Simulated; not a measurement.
Mg I, configuration [Ne] 3s2 (the NIST ground configuration).

Method: Dirac Kohn-Sham, RPBE, spin-unpolarised, spherical densities, point nucleus; computed with a radial shooting solver on a logarithmic mesh with Libxc functionals.

Energy parts (eV):
| part | energy |
|---|---|
| total | -5452.884 |
| kinetic | 5460.823 |
| electron-nucleus | -13076.171 |
| Hartree | 2610.176 |
| exchange-correlation | -447.713 |

Orbitals (lengths in bohr, moments of r in powers of bohr; <r^-3> diverges for s and p1/2):
1s1/2: occ. 2; eigenvalue (eV) -1260.127; <r> 0.1305; <1/r> 11.64; <r^4> 0.001372; small-component weight 1.79e-03
2s1/2: occ. 2; eigenvalue (eV) -80.0118; <r> 0.6962; <1/r> 2.103; <r^4> 0.6528; small-component weight 2.31e-04
2p1/2: occ. 2; eigenvalue (eV) -46.7941; <r> 0.6872; <1/r> 1.961; <r^4> 0.8808; small-component weight 2.08e-04
2p3/2: occ. 4; eigenvalue (eV) -46.5063; <r^-3> 25.38; <r> 0.6895; <1/r> 1.953; <r^4> 0.8920; small-component weight 2.07e-04
3s1/2: occ. 2; eigenvalue (eV) -4.6839; <r> 3.173; <1/r> 0.4174; <r^4> 250.1; small-component weight 1.69e-05
3p1/2: occ. 0; eigenvalue (eV) -1.3641; <r> 4.659; <1/r> 0.2835; <r^4> 1354; small-component weight 8.52e-06
3p3/2: occ. 0; eigenvalue (eV) -1.3578; <r^-3> 0.5664; <r> 4.669; <1/r> 0.2828; <r^4> 1364; small-component weight 8.49e-06

The highest occupied level is 3s1/2 at -4.684 eV. For comparison, the ionisation energy in NIST's Atomic Spectra Database is 7.646 eV (measured). In exact Kohn-Sham theory the highest level is minus the ionisation energy, but local and semilocal functionals leave it too shallow, through self-interaction and a potential that decays too fast; potentials with the right tail come closer.

The run behind this took 0.12 s of wall time on one thread (processor not recorded).
